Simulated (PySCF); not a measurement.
NMR data simulated for an unnamed compound:

¹H NMR (500 MHz, computed): δ 8.68 (dd, J = 3.0, 1.0 Hz, 1H), 8.60 (m, 1H), 7.36 (m, 1H), 7.32 (m, 1H).

¹³C{¹H} NMR (computed): δ 168.5 (C, d, J = 328.6 Hz), 151.9 (CH), 145.5 (CH, d, J = 19.0 Hz), 129.9 (CH), 127.9 (CH, d, J = 14.6 Hz).

Theoretical values (PySCF 2.14.0 with density-fitted response routines): shieldings: GIAO B97-2/pcSseg-2, couplings computed with B3LYP/pcJ-1 (spin–dipole term only in couplings to heteroatoms), structure optimised with PBE0-D3(BJ)/def2-SVP. Gas phase, non-relativistic Hamiltonian, one computed conformer.

Referencing at the same level of theory: TMS for ¹H, ¹³C.

Problem. Which of these does the molecule contain: an NH or NH2 group, a three-membered ring, a heteroaromatic ring, a tert-butyl group?

Solution. 
- An NH or NH2 group: no.
- A three-membered ring: no.
- A heteroaromatic ring: yes.
- A tert-butyl group: no.

The data belong to 3-Fluoropyridine, C5H4FN; they needn't prove each group on their own.

Carbon signals by region: 1 in the far downfield region (above 160 ppm), 4 in the sp2 and nitrile region (100–160 ppm). Above 160 ppm: 168.5, aromatic carbon bearing fluorine.

C–F couplings over four or more bonds (about 3 Hz to the para carbon of a fluoroarene) are left out. Common functionals overestimate the size of one-bond C–F couplings by tens of Hz; these are unscaled. Splittings below 1 Hz are ignored in the labels, and close J values are merged. Unscaled 3J(H,H) at this level run about 10 % above measured values. Shifts are as computed. Against solution values, carbons near 30 ppm lie about +4 ppm off and those near 130 ppm about +7 ppm. Of 1211 compounds with measured shifts, 218 miss one by over three times the rms of a fit or turn the order of signals round; such compounds aren't used in these exercises.

Wall-clock times with 11 atoms in the input: B3LYP/pcJ-1 indirect spin-spin coupling, 50 s; B97-2/pcSseg-2 NMR shielding, 70 s. They ran on one thread (processor not recorded). This isn't a like-for-like benchmark.
